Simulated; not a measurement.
Np LIV, configuration [Kr] 4d4. Method: scalar-relativistic Kohn-Sham, r2SCAN, spin-polarised, spherical densities, finite nucleus; open shells are filled with parallel spins first (spin-orbit coupling, left out, can overturn this in heavy ions); meta-GGA in the generalised Kohn-Sham scheme; Fermi nuclear charge, rms radius 5.7436 fm; computed with a radial shooting solver on a logarithmic mesh with Libxc functionals.

Normalised radial functions P(r) = r R(r), r in bohr:

r,4p down,4d up,4d down
0.0007715,0.0086,0.0000,0.0000
0.001097,0.0151,0.0001,0.0001
0.001572,0.0267,0.0002,0.0002
0.002254,0.0472,0.0006,0.0006
0.003205,0.0816,0.0016,0.0016
0.004593,0.1412,0.0041,0.0041
0.006584,0.2387,0.0105,0.0105
0.009362,0.3845,0.0258,0.0258
0.01342,0.5897,0.0629,0.0630
0.01923,0.8195,0.1468,0.1470
0.02735,0.9606,0.3145,0.3147
0.0392,0.8066,0.6174,0.6178
0.05618,0.1409,1.0333,1.0336
0.07989,-0.8534,1.3337,1.3335
0.1145,-1.3360,1.0428,1.0417
0.1641,-0.2673,-0.2095,-0.2125
0.2334,1.5964,-1.7024,-1.7029
0.3345,2.0644,-1.9847,-1.9823
0.4794,0.9143,-0.9363,-0.9393
0.6817,0.1373,-0.1642,-0.1665
0.9771,0.0045,-0.0069,-0.0072

4p down: eigenvalue -3462.2 eV, 2 radial nodes at r = 0.0593, 0.173 bohr, <r> = 0.305 bohr, 90 % of the charge inside 0.435 bohr. 4d up: eigenvalue -3123.3 eV, 1 radial node at r = 0.157 bohr, <r> = 0.303 bohr, 90 % of the charge inside 0.440 bohr. 4d down (empty): eigenvalue -3102.3 eV, 1 radial node at r = 0.156 bohr, <r> = 0.303 bohr, 90 % of the charge inside 0.441 bohr.

Time and hardware: the calculation behind this took 0.17 s of wall time on one thread (processor not recorded).
